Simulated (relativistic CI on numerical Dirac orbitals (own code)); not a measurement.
# What each ingredient does to the levels of Lr45+

Base calculation: Dirac-Coulomb-Breit CI, separate exchange-only KLI orbitals for each configuration, model QED (radiative potential, 1s self-energy scaled to tabulated hydrogen-like ionisation energies), unscaled Slater integrals.

CI space (outside the closed core [Ar] 3d10): 4s²4p⁶4d¹⁰4f¹², 4s²4p⁶4d⁹4f¹³, 4s²4p⁶4d¹⁰4f¹¹5s, 4s²4p⁶4d⁸4f¹⁴, 4s²4p⁶4d¹⁰4f¹⁰5s², 4s²4p⁶4d¹⁰4f¹¹5p, 4s²4p⁵4d¹⁰4f¹³, 4s²4p⁶4d¹⁰4f¹⁰5s5p, 4s²4p⁶4d¹⁰4f¹¹5d, 4s²4p⁶4d⁹4f¹²5s, 4s²4p⁶4d¹⁰4f¹⁰5p², 4s²4p⁶4d¹⁰4f¹⁰5s5d, 4s²4p⁶4d⁹4f¹¹5s², 4s²4p⁴4d¹⁰4f¹⁴, 4s4p⁶4d¹⁰4f¹³, 4s²4p⁶4d⁸4f¹³5s, 4s²4p⁶4d¹⁰4f¹¹5f, 4s²4p⁶4d⁹4f¹²5p, 4s²4p⁵4d⁹4f¹⁴, 4s²4p⁶4d¹⁰4f¹¹6s, 4s²4p⁶4d¹⁰4f¹¹5g, 4s²4p⁶4d¹⁰4f¹¹6p, 4s²4p⁶4d⁸4f¹³5d, 4s²4p⁵4d¹⁰4f¹²5s, 4s²4p⁶4d¹⁰4f¹¹6d, 4p⁶4d¹⁰4f¹⁴, 4s4p⁶4d⁹4f¹⁴, 4s²4p⁶4d¹⁰4f¹¹7s, 4s²4p⁴4d¹⁰4f¹³5s, 4s4p⁶4d¹⁰4f¹²5s, 4s4p⁵4d¹⁰4f¹⁴, 4s4p⁵4d¹⁰4f¹³5s, 4p⁶4d¹⁰4f¹³5s, 4s4p⁶4d¹⁰4f¹²6s, 4p⁶4d¹⁰4f¹³5p. Levels of other configurations are missing.

The lowest level and the first level of each name with at least 55 % of one term (blank where a level has no safe partner in the second run):

```tsv
Level	Base (eV)	Shift (eV)
4s²4p⁶4d¹⁰4f¹² ³H6	0.000	0.000
4s²4p⁶4d¹⁰4f¹² ³F4	1.817	+0.216
4s²4p⁶4d¹⁰4f¹² ³P0	20.261	+0.988
4s²4p⁶4d¹⁰4f¹² ³H5	22.645	-0.019
4s²4p⁶4d¹⁰4f¹² ³F3	25.597	+0.166
4s²4p⁶4d¹⁰4f¹² ³P2	31.885	+0.359
4s²4p⁶4d¹⁰4f¹² ¹I6	33.580	+0.012
4s²4p⁶4d¹⁰4f¹² ³P1	36.183	+0.493
4s²4p⁶4d¹⁰4f¹² ³H4	47.293	+0.052
4s²4p⁶4d¹⁰4f¹² ¹S0	68.342	+1.176
4s²4p⁶4d¹⁰4f¹¹5s ⁵I°8	336.721	+0.420
4s²4p⁶4d¹⁰4f¹¹5s ³I°7	339.259	+0.506
4s²4p⁶4d¹⁰4f¹¹5s ³D°3	352.441	+1.279
4s²4p⁶4d¹⁰4f¹¹5s ⁵I°7	359.596	+0.394
4s²4p⁶4d¹⁰4f¹¹5s ³K°8	367.344	+0.439
4s²4p⁶4d¹⁰4f¹¹5s ³P°0	371.670	+1.387
4s²4p⁶4d¹⁰4f¹¹5s ³L°9	374.783	+0.362
4s²4p⁶4d¹⁰4f¹¹5s ⁵D°4	374.864	+1.093
```

At this charge energies of transitions that change n are usually good to better than 1 %, and those within a shell (Δn = 0) to a few per cent.

Q: One thing was changed in a second run, which moved the levels as shown. Which?
A. QED terms removed
B. Breit term removed
C. only the first 3 configurations

A: C. Only the first 3 configurations. With fewer configurations the levels that remain lose their mixing partners.

LS names give the leading component of a level, which can be under half, so a name can repeat, a term be missing and a line seem to break the LS rules.

Run times: of two timed runs behind this, the shorter took 0.16 s of wall time and the longer 10 s, on one thread (processor not recorded).
